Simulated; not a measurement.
```yaml
crystal:
  periodic: [false, false, false]
  atoms:
    - {symbol: Ti, position_ang: [-0.000399, 0.000640, -0.082424]}
    - {symbol: Cl, position_ang: [0.009845, -0.017451, 2.108180]}
    - {symbol: F, position_ang: [1.632158, 0.009667, -0.682928]}
    - {symbol: F, position_ang: [-0.824128, 1.419821, -0.659707]}
    - {symbol: F, position_ang: [-0.817476, -1.412676, -0.683120]}
basis:
  gaussian: {orbitals: def2-TZVP, fitting: {mean_field: cc-pVTZ-jkfit}}
total_charge: -1
magnetization: {spin_polarized: true, initial_magnetization: 1}
hamiltonian: {xc: {name: wB97X}}
multiplicity: 3
output: {forces: true}
```

```sh
$ dft run in.yaml --threads 4 --pin off --events-out ev --progress --plain --max-ram 3916MiB
```

It prints (some lines left out):

```
Error: YAML parse error: error: line 14 column 1: unknown field `multiplicity`, expected one of crystal, accuracy, basis, kpoints, hamiltonian, magnetization, projection, total_charge, correlation, batch, efield, external_charges, scf, relax, neb, saddle, md, ramp, phonons, dielectric, real_time, elastic, magnetic_configurations, gw, evaluate, workflow, output, checkpoint, execution
12 | magnetization: {spin_polarized: true, initial_magnetization: 1}
13 | hamiltonian: {xc: {name: wB97X}}
14 | multiplicity: 3
15 | output: {forces: true}
```

In this input the input holds a key that doesn't belong there (the spin goes under magnetization). The program refused the input.

Run time: the calculation behind this (5 atoms in its input) lasted 0.05 s of wall time on 4 threads of Arm Neoverse V2. The host was shared with other jobs. The program was a development build.
